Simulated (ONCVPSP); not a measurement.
**Building the ONCV potential for Ac (PW91, scalar-relativistic).**

The input file (ONCVPSP 4.0.1):

```
# ATOM AND REFERENCE CONFIGURATION
# atsym  z   nc   nv     iexc    psfile
  Ac 89.00   13    4  -109134      upf
#
#   n    l    f
    1    0    2.00
    2    0    2.00
    2    1    6.00
    3    0    2.00
    3    1    6.00
    3    2   10.00
    4    0    2.00
    4    1    6.00
    4    2   10.00
    4    3   14.00
    5    0    2.00
    5    1    6.00
    5    2   10.00
    6    0    2.00
    6    1    6.00
    6    2    1.00
    7    0    1.50
#
# PSEUDOPOTENTIAL AND OPTIMIZATION
# lmax
    3
#
#   l,   rc,      ep,       ncon, nbas, qcut
    0    2.45    0.00    4    8    4.10
    1    3.15    0.00    4    7    4.70
    2    3.80    0.00    4    9    4.90
    3    3.95    0.36    4    7    3.00
#
# LOCAL POTENTIAL
# lloc, lpopt,  rc(5),   dvloc0
    4    5    2.30    2.00
#
# VANDERBILT-KLEINMAN-BYLANDER PROJECTORs
# l, nproj, debl
    0    2    3.10
    1    2    3.70
    2    2    2.60
    3    2    3.10
#
# MODEL CORE CHARGE
# icmod, fcfact, rcfact
    1    0.25    0.00
#
# LOG DERIVATIVE ANALYSIS
# epsh1, epsh2, depsh
   -3.00    5.00    0.02
#
# OUTPUT GRID
# rlmax, drl
    6.00    0.01
#
# TEST CONFIGURATIONS
# ncnf
    4
# nvcnf
#   n    l    f
    4
    6    0    2.00
    6    1    6.00
    6    2    1.00
    7    0    2.00
#
    4
    6    0    2.00
    6    1    6.00
    6    2    1.00
    7    0    1.00
#
    4
    6    0    2.00
    6    1    6.00
    6    2    1.00
    7    0    0.00
#
    4
    6    0    1.00
    6    1    6.00
    6    2    1.00
    7    0    2.00
#
```

Command:

```bash
oncvpsp.x < Ac.dat > Ac.out
```

Resulting log (shortened: citation, most of the input echo, consistency checks and plot data are left out):

```
ONCVPSP  (Optimized Norm-Conservinng Vanderbilt PSeudopotential)
scalar-relativistic version 4.0.1

#   n    l    f        energy (Ha)
    1    0    2.00    -3.9371491E+03
    2    0    2.00    -7.2690873E+02
    2    1    6.00    -6.1013886E+02
    3    0    2.00    -1.8134320E+02
    3    1    6.00    -1.4865955E+02
    3    2   10.00    -1.1892950E+02
    4    0    2.00    -4.5134408E+01
    4    1    6.00    -3.4449819E+01
    4    2   10.00    -2.3229764E+01
    4    3   14.00    -1.1158649E+01
    5    0    2.00    -9.7623236E+00
    5    1    6.00    -6.5397570E+00
    5    2   10.00    -3.0479121E+00
    6    0    2.00    -1.5955153E+00
    6    1    6.00    -8.4218495E-01
    6    2    1.00    -1.7603740E-01
    7    0    1.50    -2.3088181E-01

Reference configufation results
  iterations    23
  all-electron total energy (Ha)   -2.57059301D+04

Begin loop to  construct optimized pseudo wave functions
and semi-local pseudopoentials for all angular momenta

Calculating optimized projector #   1

 for l=   0

    Fraction of norm inside rc  0.938961
    Optimizing pswf for qcut=   4.10 a_B^-1,  ecut=   8.39 Ha
    Residual kinetic energy error=  1.46D-04 Ha

    Energy error per electron        Cutoff
         Ha          eV             Ha
         0.01000     0.27211        4.98
         0.00100     0.02721        6.92
         0.00010     0.00272       10.36
         0.00001     0.00027       28.97

Calculating optimized projector #   2

 for l=   0

    Fraction of norm inside rc  0.076211
    Optimizing pswf for qcut=   4.10 a_B^-1,  ecut=   8.39 Ha
    Residual kinetic energy error=  1.44D-04 Ha

    Energy error per electron        Cutoff
         Ha          eV             Ha
         0.01000     0.27211        3.96
         0.00100     0.02721        6.75
         0.00010     0.00272        9.49
         0.00001     0.00027       27.99

   Wellstate for l =  1  n = 10
     eigenvalue =   2.8578
     asymptotic potential =   3.3578
     half-point radius =  5.5722

Calculating optimized projector #   1

 for l=   1

    Fraction of norm inside rc  0.945963
    Optimizing pswf for qcut=   4.70 a_B^-1,  ecut=  11.05 Ha
    Residual kinetic energy error=  5.45D-08 Ha

    Energy error per electron        Cutoff
         Ha          eV             Ha
         0.01000     0.27211        2.98
         0.00100     0.02721        3.87
         0.00010     0.00272        5.77
         0.00001     0.00027        8.18

Calculating optimized projector #   2

 for l=   1

    Fraction of norm inside rc  0.132550
    Optimizing pswf for qcut=   4.70 a_B^-1,  ecut=  11.05 Ha
    Residual kinetic energy error=  4.68D-05 Ha

    Energy error per electron        Cutoff
         Ha          eV             Ha
         0.01000     0.27211        5.78
         0.00100     0.02721        7.52
         0.00010     0.00272        9.80
         0.00001     0.00027       20.02

   Wellstate for l =  2  n = 10
     eigenvalue =   2.4240
     asymptotic potential =   2.9240
     half-point radius =  6.6239

Calculating optimized projector #   1

 for l=   2

    Fraction of norm inside rc  0.694994
    Optimizing pswf for qcut=   4.90 a_B^-1,  ecut=  12.01 Ha
    Residual kinetic energy error=  4.20D-10 Ha

    Energy error per electron        Cutoff
         Ha          eV             Ha
         0.01000     0.27211        2.84
         0.00100     0.02721        4.11
         0.00010     0.00272        5.25
         0.00001     0.00027        6.36

Calculating optimized projector #   2

 for l=   2

    Fraction of norm inside rc  0.174902
    Optimizing pswf for qcut=   4.90 a_B^-1,  ecut=  12.01 Ha
    Residual kinetic energy error=  3.42D-07 Ha

    Energy error per electron        Cutoff
         Ha          eV             Ha
         0.01000     0.27211        4.46
         0.00100     0.02721        5.53
         0.00010     0.00272        8.63
         0.00001     0.00027       10.72

WARNING wellstate: localized bound state found for n= 5 l= 3
WARNING this state with energy -0.09910866
WARNING will be used for the first projector

   Wellstate for l =  3  n = 10
     eigenvalue =   3.0009
     asymptotic potential =   3.5009
     half-point radius =  6.6962

Calculating optimized projector #   1

 for l=   3

    Fraction of norm inside rc  0.929674
    Optimizing pswf for qcut=   3.00 a_B^-1,  ecut=   4.51 Ha
    Residual kinetic energy error=  2.05D-02 Ha

    Energy error per electron        Cutoff
         Ha          eV             Ha
         0.01000     0.27211        6.21
         0.00100     0.02721       12.30
         0.00010     0.00272       15.15
         0.00001     0.00027       23.26

Calculating optimized projector #   2

 for l=   3

    Fraction of norm inside rc  0.205039
    Optimizing pswf for qcut=   3.00 a_B^-1,  ecut=   4.51 Ha
    Residual kinetic energy error=  2.79D-02 Ha

    Energy error per electron        Cutoff
         Ha          eV             Ha
         0.01000     0.27211        5.39
         0.00100     0.02721       15.06
         0.00010     0.00272       17.59
         0.00001     0.00027       23.94

Construct Vanderbilt / Kleinmman-Bylander projectors

B matrix Hermiticity error, ll=   0
   1   2    1.2085E-04

  Orthonormal projector coefficients  2.6475E+00 -4.2036E-01

B matrix Hermiticity error, ll=   1
   1   2   -2.5914E-04

  Orthonormal projector coefficients  1.5261E+00 -1.9792E-01

B matrix Hermiticity error, ll=   2
   1   2   -8.4531E-05

  Orthonormal projector coefficients  7.5052E-01  1.6846E-01

B matrix Hermiticity error, ll=   3
   1   2    2.2146E-04

  Orthonormal projector coefficients -1.0515E+00  9.1708E-01

Model core correction analysis
  based on d2Exc/dn_idn_j

d2excae - all-electron derivatives

   -2.322935D-02   -1.869902D-02   -5.316242D-03   -1.750880D-03
   -1.870144D-02   -2.043446D-02   -1.015886D-02   -3.251905D-03
   -5.365688D-03   -1.043663D-02   -1.342226D-02   -8.698083D-03
   -1.833869D-03   -3.765216D-03   -9.647415D-03   -9.023648D-03

d2excps - pseudofunction derivatives with no core correction

   -3.594743D-02   -2.493791D-02   -6.742538D-03   -3.262366D-03
   -2.494159D-02   -2.315662D-02   -1.075464D-02   -3.991341D-03
   -6.792196D-03   -1.103247D-02   -1.346148D-02   -8.792946D-03
   -3.346022D-03   -4.504758D-03   -9.742589D-03   -9.235913D-03

rms 2nd derivative error    4.011948E-03

Polynomial model core charge

d2excps - pseudofunction derivatives with core correction

   -2.080705D-02   -1.785632D-02   -6.039939D-03   -1.587307D-03
   -1.785873D-02   -1.922402D-02   -1.031534D-02   -3.293041D-03
   -6.089415D-03   -1.059306D-02   -1.339738D-02   -8.727793D-03
   -1.670255D-03   -3.806300D-03   -9.677179D-03   -9.021110D-03

rms 2nd derivative error    7.869573E-04

Pseudoatom total energy  -30.174745

Diagnostic tests using Vanderbilt-Kleinman-Bylander pseudopotentials
  1 or more projectors used as specified by nproj input data

   l    rcore       rmatch      e in        delta e   norm test  slope test

   0   2.4535569   2.5280522  -1.5955153   0.0000003   1.0001375   1.0001340
   0   2.4535569   2.5280522  -0.2308818   0.0000015   1.0000248   1.0000213

   1   3.1543605   3.2501338  -0.8421850   0.0000001   1.0000773   1.0000767
   1   3.1543605   3.2501338   2.8578150   0.0000289   1.0000142   1.0000142

   2   3.8198536   3.9358326  -0.1760374  -0.0000001   1.0000178   1.0000206
   2   3.8198536   3.9358326   2.4239626   0.0000192   1.0000823   1.0000823

   3   3.9594476   4.0796650  -0.0991087   0.0000000   0.9995775   0.9995777
run_diag: lschvkbbe ERROR   2   7   3  60  3.00089135E+00  3.35098048E+00
   3   3.9594476   4.0796650   3.0008913   0.3500891   0.5215869   1.7244932

 Testing for bound ghosts
   n   l    E NL Schr. Eq   E Basis Diag.   E Cutoff

   1   0       -1.595515       -1.595515     43.94
   2   0       -0.230880       -0.216138     43.94

   2   1       -0.842185       -0.842181     22.57

   3   2       -0.176037       -0.175930     30.38

   4   3       -0.099109       -0.099049     18.94

 Testing for highly-localized positive-energy ghosts
       l    <radius>/rc     E Basis Diag.   E Cutoff

Test configuration 0

   n   l     f        eae           eps        diff
   1   0  2.0000-3937.14911860
   2   0  2.0000 -726.90872521
   2   1  6.0000 -610.13886251
   3   0  2.0000 -181.34320142
   3   1  6.0000 -148.65954968
   3   2 10.0000 -118.92949900
   4   0  2.0000  -45.13440782
   4   1  6.0000  -34.44981871
   4   2 10.0000  -23.22976375
   4   3 14.0000  -11.15864852
   5   0  2.0000   -9.76232363
   5   1  6.0000   -6.53975705
   5   2 10.0000   -3.04791207
   6   0  2.0000   -1.59551533   -1.59551500    3.35D-07
   6   1  6.0000   -0.84218495   -0.84218487    8.19D-08
   6   2  1.0000   -0.17603740   -0.17603748   -8.25D-08
   7   0  1.5000   -0.23088181   -0.23088028    1.53D-06

    Total energies and differences
      AE_ref= -2.57059301D+04  AE_tst= -2.57059301D+04  dif=  0.00D+00
      PS_ref= -3.01747449D+01  PS_tst= -3.01747449D+01  dif=  4.26D-14
      PSP excitation error= -4.26D-14

Test configuration 1

   n   l     f        eae           eps        diff
   1   0  2.0000-3937.04651693
   2   0  2.0000 -726.80638781
   2   1  6.0000 -610.03652545
   3   0  2.0000 -181.24084733
   3   1  6.0000 -148.55719579
   3   2 10.0000 -118.82716113
   4   0  2.0000  -45.03205550
   4   1  6.0000  -34.34747318
   4   2 10.0000  -23.12742808
   4   3 14.0000  -11.05631292
   5   0  2.0000   -9.66007949
   5   1  6.0000   -6.43756220
   5   2 10.0000   -2.94585572
   6   0  2.0000   -1.49380717   -1.49349052    3.17D-04
   6   1  6.0000   -0.74081680   -0.74079652    2.03D-05
   6   2  1.0000   -0.08410217   -0.08416983   -6.77D-05
   7   0  2.0000   -0.14641983   -0.14638974    3.01D-05

    Total energies and differences
      AE_ref= -2.57059301D+04  AE_tst= -2.57060242D+04  dif= -9.41D-02
      PS_ref= -3.01747449D+01  PS_tst= -3.02688244D+01  dif= -9.41D-02
      PSP excitation error=  2.02D-05

Test configuration 2

   n   l     f        eae           eps        diff
   1   0  2.0000-3937.26183971
   2   0  2.0000 -727.02114154
   2   1  6.0000 -610.25127686
   3   0  2.0000 -181.45562252
   3   1  6.0000 -148.77196968
   3   2 10.0000 -119.04190364
   4   0  2.0000  -45.24680522
   4   1  6.0000  -34.56220468
   4   2 10.0000  -23.34213606
   4   3 14.0000  -11.27101937
   5   0  2.0000   -9.87452888
   5   1  6.0000   -6.65188126
   5   2 10.0000   -3.15983284
   6   0  2.0000   -1.70679764   -1.70716848   -3.71D-04
   6   1  6.0000   -0.95266914   -0.95268998   -2.08D-05
   6   2  1.0000   -0.27528856   -0.27519745    9.11D-05
   7   0  1.0000   -0.32024122   -0.32028480   -4.36D-05

    Total energies and differences
      AE_ref= -2.57059301D+04  AE_tst= -2.57057925D+04  dif=  1.38D-01
      PS_ref= -3.01747449D+01  PS_tst= -3.00371301D+01  dif=  1.38D-01
      PSP excitation error= -4.76D-05

Test configuration 3

   n   l     f        eae           eps        diff
   1   0  2.0000-3937.51368370
   2   0  2.0000 -727.27225999
   2   1  6.0000 -610.50238451
   3   0  2.0000 -181.70671172
   3   1  6.0000 -149.02305341
   3   2 10.0000 -119.29296041
   4   0  2.0000  -45.49777214
   4   1  6.0000  -34.81313310
   4   2 10.0000  -23.59302482
   4   3 14.0000  -11.52190065
   5   0  2.0000  -10.12483090
   5   1  6.0000   -6.90191506
   5   2 10.0000   -3.40925009
   6   0  2.0000   -1.95384562   -1.95511612   -1.27D-03
   6   1  6.0000   -1.19622789   -1.19628124   -5.33D-05
   6   2  1.0000   -0.49250549   -0.49214209    3.63D-04

    Total energies and differences
      AE_ref= -2.57059301D+04  AE_tst= -2.57053780D+04  dif=  5.52D-01
      PS_ref= -3.01747449D+01  PS_tst= -2.96223910D+01  dif=  5.52D-01
      PSP excitation error= -2.56D-04

Test configuration 4

   n   l     f        eae           eps        diff
   1   0  2.0000-3937.49115740
   2   0  2.0000 -727.24634087
   2   1  6.0000 -610.47643457
   3   0  2.0000 -181.68002695
   3   1  6.0000 -148.99632866
   3   2 10.0000 -119.26620218
   4   0  2.0000  -45.46985657
   4   1  6.0000  -34.78494097
   4   2 10.0000  -23.56457040
   4   3 14.0000  -11.49333184
   5   0  2.0000  -10.09132971
   5   1  6.0000   -6.86626248
   5   2 10.0000   -3.36709414
   6   0  1.0000   -1.86612810   -1.87596101   -9.83D-03
   6   1  6.0000   -1.08278649   -1.08757676   -4.79D-03
   6   2  1.0000   -0.34756137   -0.34557192    1.99D-03
   7   0  2.0000   -0.36613339   -0.36689566   -7.62D-04

    Total energies and differences
      AE_ref= -2.57059301D+04  AE_tst= -2.57043499D+04  dif=  1.58D+00
      PS_ref= -3.01747449D+01  PS_tst= -2.85892171D+01  dif=  1.59D+00
      PSP excitation error= -5.37D-03
```

The run took about 9.8 s on one core of a shared server CPU.
